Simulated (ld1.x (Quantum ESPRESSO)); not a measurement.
**U: one change to a TM potential, before and after**

U (Z = 92), norm-conserving Troullier–Martins (Kleinman–Bylander form), made with ld1.x (Quantum ESPRESSO) 7.5 (Wu–Cohen, scalar-relativistic). Core [Xe] 4f14 5d10 6s2, reference 5f3 6p6 6d1 7s1 7p0 (charge +1). Waves: 7s (bound): rc 3.65 bohr; 6p (bound): rc 2.85 bohr; 6d (bound): rc 3.00 bohr; 5f (bound): rc 1.80 bohr. Local part: all-electron potential smoothed inside 1.40 bohr (lloc = -2). Core correction: Bessel-smoothed model core inside 0.95 bohr.

Change: all radii but the core radius scaled by about 1.19 (s 4.32, p 3.38, d 3.56, f 2.14 bohr); local potential all-electron potential smoothed inside 1.66 bohr (lloc = -2).

Cutoffs: the cutoffs (Ry, on a coarse ladder) from which the occupation-weighted sum of valence levels, in a spherical-Bessel basis at the reference potential, stays within 10 and 1 mRy of its value at 400 Ry; they do not see the model core or the augmentation charge, which bear on the density cutoff. Errors are all-electron minus pseudo energies relative to the spin-unpolarised reference configuration.

Q: What does the change do?

A: The potential gets softer (80 Ry and 100 Ry → 70 Ry and 80 Ry); both files keep a bound ghost (s); the number of tests that count goes from 6 to 7; of the 6 tests that both files solve, the error grows in 2 and shrinks in 4 by more than 15 % and 0.3 meV (median size 25.2 → 22.1 meV). A larger radius leaves more room for a smooth pseudo-wave, so fewer plane waves are needed.

| quantity | base | changed |
| --- | --- | --- |
| cutoff, loose | 80 Ry | 70 Ry |
| cutoff, tight | 100 Ry | 80 Ry |
| loose cutoff by channel (10 mRy a level) | s 6 Ry, p 8 Ry, d 8 Ry, f 80 Ry | s 6 Ry, p 10 Ry, d 8 Ry, f 60 Ry |
| bound ghosts | s | s |
| tests counted (converged, no solver errors) | 6 of 7 | 7 of 7 |
| error for 5f3 6p6 6d1 7s2 7p0, meV [ΔE -6.74 eV] | +21 | +4.1 |
| error for 5f3 6p6 6d1 7s0 7p0, meV [ΔE 11.99 eV] | -15 | -22 |
| error for 5f3 6p6 6d0 7s0 7p0, meV [ΔE 30.10 eV] | -29 | -64 |
| error for 5f3 6p6 6d1 7s0 7p2, meV [ΔE -0.08 eV] | +365 | +279 |
| error for 5f3 6p6 6d2 7s0 7p0, meV [ΔE 1.48 eV] | -15 | -3.3 |
| error for 5f4 6p6 6d0 7s1 7p0, meV [ΔE -0.60 eV] | -34 | -22 |

Base: Tests not counted: 5f3 6p6 6d0 7s2 7p0 (solver errors, printed error -11.5 eV). A true bound ghost makes a file unfit for plane-wave use even where its test errors are small: the radial tests pick states by their node count and pass the ghost by. Where a test does run into it, the solver fails or the error is huge.

Time and hardware: two timed runs behind this took 2.1 s of wall time each, on one thread (processor not recorded).
